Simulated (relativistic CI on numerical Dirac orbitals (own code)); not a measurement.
Energy levels of Pa5+

Calculated at this level of theory: Dirac-Coulomb-Breit CI, KLI orbitals optimised for each configuration, model QED (radiative potential, 1s self-energy scaled to tabulated hydrogen-like ionisation energies), valence Slater integrals scaled by 0.85, P86 correlation energy added to each configuration (own radial code, finite nucleus).

Configuration list (outside the closed core [Xe] 4f14 5d10): 6s²6p⁶, 6s²6p⁵6d, 6s²6p⁵5f, 6s²6p⁵6f, 6s²6p⁵7s, 6s6p⁶6d, 6s²6p⁵7p, 6s6p⁶6f, 6s6p⁶5f, 6s²6p⁵7d, 6p⁶5f², 6p⁵5f²6d, 6p⁵5f³, 6p⁵5f²6f, 6p⁵5f²7s, 6p⁵5f²7p. Double excitations out of closed p, d and f shells are left out; levels of such configurations are missing from the list, as are those of other unlisted configurations, and high levels can miss mixing partners.

```tsv
No.	Configuration	Term	J	E (cm⁻¹)	%	Next component (%)
1	6s²6p⁶	¹S	0	0	100	
2	6s²6p⁵5f	³D	1	117451	100	
3	6s²6p⁵5f	³D	2	123054	81	18 ³F
4	6s²6p⁵5f	³G	4	125832	59	37 ¹G
5	6s²6p⁵5f	³G	5	128165	100	
6	6s²6p⁵5f	³F	3	130292	53	34 ³D
7	6s²6p⁵5f	¹F	3	133411	57	22 ³D
8	6s²6p⁵5f	³F	4	138987	66	29 ¹G
9	6s²6p⁵5f	¹D	2	142343	57	38 ³F
10	6s²6p⁵6d	³P°	0	182177	100	
11	6s²6p⁵6d	³P°	1	186706	83	16 ³D°
12	6s²6p⁵6d	³F°	3	193054	61	29 ¹F°
13	6s²6p⁵6d	³D°	2	194313	51	38 ³P°
14	6s²6p⁵6d	³F°	4	195563	100	
15	6s²6p⁵6d	¹D°	2	200057	58	22 ³P°
16	6s²6p⁵5f	³G	3	203344	66	24 ¹F
17	6s²6p⁵6d	³D°	3	207212	65	34 ¹F°
18	6s²6p⁵5f	³D	3	209350	43	37 ³F
19	6s²6p⁵5f	³G	4	212029	36	34 ¹G
20	6s²6p⁵5f	³F	2	213623	44	42 ¹D
21	6s²6p⁵6d	³D°	1	227135	52	34 ¹P°
22	6s²6p⁵7s	³P°	2	241289	99	1 6s²6p⁵6d ³D°
23	6s²6p⁵7s	¹P°	1	245816	61	33 ³P°
24	6s²6p⁵6d	³F°	2	271911	69	23 ¹D°
25	6s²6p⁵6d	³D°	2	281697	41	39 ³P°
26	6s²6p⁵6d	³F°	3	283463	38	37 ¹F°
27	6s²6p⁵7p	³S	1	290635	45	44 ³P
28	6s²6p⁵7p	³D	2	292086	51	35 ¹D
29	6s²6p⁵6d	¹P°	1	297360	62	28 ³D°
30	6s²6p⁵7p	³D	3	310364	100	
31	6s²6p⁵7p	¹P	1	310972	58	27 ³S
32	6s²6p⁵7p	³P	2	314396	68	31 ¹D
33	6s²6p⁵7p	¹S	0	320961	59	41 ³P
34	6s²6p⁵7s	³P°	0	324234	100	
35	6s²6p⁵7s	³P°	1	325654	64	36 ¹P°
36	6s²6p⁵6f	³D	1	368335	63	25 6s²6p⁵7p ³D
37	6s²6p⁵6f	³D	2	373064	76	14 ¹D
38	6s²6p⁵6f	³G	4	375285	51	48 ¹G
39	6s²6p⁵6f	³G	5	375429	100	
40	6s6p⁶5f	³F°	3	376087	46	30 6s²6p⁵7d ³F°
41	6s²6p⁵7d	³P°	0	376135	100	
42	6s²6p⁵6f	³D	3	376652	47	37 ³F
43	6s6p⁶5f	³F°	2	376655	81	7 6s²6p⁵7d ³D°
44	6s²6p⁵7d	³P°	1	377749	78	22 ³D°
45	6s²6p⁵7p	³D	1	377795	46	35 6s²6p⁵6f ³D
46	6s²6p⁵7d	³F°	4	378023	62	38 6s6p⁶5f ³F°
47	6s²6p⁵6f	¹D	2	378036	52	46 ³F
48	6s²6p⁵6f	¹F	3	378264	49	27 ³G
49	6s²6p⁵6f	³F	4	379074	72	19 ¹G
50	6s²6p⁵7d	³D°	2	380602	51	32 ³P°
51	6s6p⁶5f	³F°	3	381734	44	30 6s²6p⁵7d ¹F°
52	6s²6p⁵7p	³P	0	382224	59	41 ¹S
53	6s²6p⁵7d	¹D°	2	382747	60	20 ³P°
54	6s²6p⁵7d	³D°	3	384141	73	19 ¹F°
55	6s6p⁶5f	³F°	4	386122	62	38 6s²6p⁵7d ³F°
56	6s²6p⁵7d	¹P°	1	389038	59	30 ³D°
57	6s6p⁶5f	¹F°	3	392059	93	6 ³F°
58	6s²6p⁵7p	³P	1	394801	53	25 ³S
59	6s²6p⁵7p	³D	2	395892	48	33 ¹D
60	6s6p⁶6d	³D	2	451019	58	17 6s²6p⁵6f ³F
61	6s6p⁶6d	³D	3	452626	49	22 6s²6p⁵6f ³D
62	6s6p⁶6d	³D	1	453191	98	1 6s²6p⁵6f ³D
63	6s²6p⁵6f	³G	3	459439	73	15 ¹F
64	6s²6p⁵6f	³G	4	460463	40	33 ¹G
65	6s²6p⁵7d	³F°	2	462298	73	21 ¹D°
66	6s6p⁶6d	³D	2	462883	40	24 6s²6p⁵6f ³F
67	6s²6p⁵7d	³P°	2	465460	45	38 ³D°
68	6s²6p⁵7d	³F°	3	465983	43	34 ¹F°
69	6s²6p⁵7d	³D°	1	466163	48	37 ¹P°
70	6s6p⁶6d	³D	3	468025	50	30 6s²6p⁵6f ³D
```

Energies count from the lowest computed level; ° marks odd parity.

The mean weight of the leading LS term, summed over parents, in these 70 levels is 64 %, and that of the leading jj configuration (from the same eigenvectors) 86 %, so jj coupling describes them better and the LS labels are nominal.

At this charge configurations can still be misplaced by up to about 7 % of their energy. Levels and lines within the n = 5 or 6 shells can be off by up to 10 % or somewhat more, and those that change n by about 2 %, since core polarisation is missing. Levels that differ in their count of f electrons can be misplaced by several ten thousand cm⁻¹, since the correlation energy of f electrons is missing or only estimated; rates across such gaps can be off by orders of magnitude.

LS names give the leading component of a level, which can be under half, so a name can repeat, a term be missing and a line seem to break the LS rules.

The calculation behind this took 1.9 s on one thread of Intel Xeon 6975P-C (Granite Rapids). The host was shared with other jobs.
